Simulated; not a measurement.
Results of a calculation; reference values are marked as such.
Question: The mean radii <r> (bohr) of the occupied orbitals of an atom or ion are listed with their occupations. Code: a radial shooting solver on a logarithmic mesh with Libxc functionals. Model: Dirac Kohn-Sham, BLYP, spin-unpolarised, spherical densities, finite nucleus; Fermi nuclear charge, rms radius of each element as measured or else 0.836 A^(1/3) + 0.57 fm.

orbital  occ.      <r>
1s1/2       2  0.01088
2s1/2       2  0.04470
2p1/2       2  0.03522
2p3/2       4  0.04757
3s1/2       2   0.1176
3p1/2       2   0.1092
3p3/2       4   0.1313
3d3/2       4   0.1122
3d5/2       6   0.1184
4s1/2       2   0.2528
4p1/2       2   0.2488
4p3/2       4   0.2898
4d3/2       4   0.2820
4d5/2       6   0.2933
4f5/2       6   0.2738
4f7/2       8   0.2791
5s1/2       2   0.5065
5p1/2       2   0.5178
5p3/2       4   0.6015
5d3/2       4   0.6461
5d5/2       6   0.6729
6s1/2       2    1.065
6p1/2       1    1.146
5f5/2       6   0.8322
6p3/2       4    1.350
5f7/2       8   0.8521

Name the element and its charge.

Answer: Z = 106, seaborgium, charge +7: Sg7+ in [Hg] 5f14 6p(1/2: 1, 3/2: 4). The 1s radius gives Z: for a bare nucleus <r> = (2 gamma + 1)/(2Z) with gamma = sqrt(1 - (Z/c)^2), 0.0107 bohr for Z = 106, and screening makes it slightly larger (0.01088 here). The occupations add up to 99, and the charge is Z minus that.

The run behind this took 0.25 s (wall time) on one thread (processor not recorded).
